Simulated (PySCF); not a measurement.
## Do core-level shifts follow atomic charges?

Species: 2-ethylthiophene, C6H8S.
Numbering: `[CH3:1][CH2:2][c:3]1[cH:4][cH:5][cH:6][s:7]1`

Binding energies: delta-SCF UKS SCAN, pcX-2 on the ionised atom, pcseg-1 elsewhere, spin-free X2C (PySCF 2.14.0). Charges: PBE0/pcSseg-1 ground-state density, for the ionised atom.

| atom | environment | C 1s (eV) | Mulliken (e) | IAO (e) | Hirshfeld (e) | ESP (e) |
| --- | --- | --- | --- | --- | --- | --- |
| C4 | aromatic CH carbon | 290.04 | -0.016 | -0.197 | -0.082 | -0.114 |
| C5 | aromatic CH carbon | 290.16 | -0.061 | -0.182 | -0.078 | -0.252 |
| C6 | aromatic CH next to a ring sulfur | 290.39 | -0.280 | -0.325 | -0.091 | -0.234 |
| C3 | substituted aromatic carbon | 290.54 | -0.437 | -0.146 | -0.021 | -0.164 |
| C1 | methyl carbon | 290.59 | -0.280 | -0.406 | -0.117 | -0.133 |
| C2 | benzylic-type carbon | 290.94 | -0.136 | -0.253 | -0.068 | +0.183 |

Give the correlation coefficient and slope of binding energy on charge for each scheme.

ESP: r = 0.73, slope 1.5 eV per e; Hirshfeld: r = 0.14, slope 1.4 eV per e; IAO: r = -0.32, slope -1.0 eV per e; Mulliken: r = -0.43, slope -0.9 eV per e. ESP charges have the highest r, on only 6 points.

The point-charge model writes a binding energy as kq + V + constant, with V the potential of the other atoms' charges at the site. What does it give with the Mulliken charges?

V = Σ 14.40 eV Å × q/r over all other atoms: -2.40 eV at C4, -1.01 eV at C5, +2.32 eV at C6, +2.23 eV at C3, +3.63 eV at C1, +0.10 eV at C2. Fitting binding energy − V to q gives k = 11.6 eV per e and leaves an rms residual of 1.01 eV, against 0.27 eV for the fit on q alone. The model has no term for differences in relaxation between sites.

The structure is a single PBE0-D3(BJ)/def2-SVP conformer in the gas phase; no vibrational or solvent corrections.

The values belong to the conformer `[CH3:1][CH2:2][c:3]1[cH:4][cH:5][cH:6][s:7]1`: C1–C2–C3–C4 107°.

Of two timed runs behind this (inputs of 15 atoms), the shorter needed 19 s of wall time and the longer 1.9 min, on one thread (processor not recorded). Of these: PBE0/pcSseg-1 NMR shielding, 19 s.
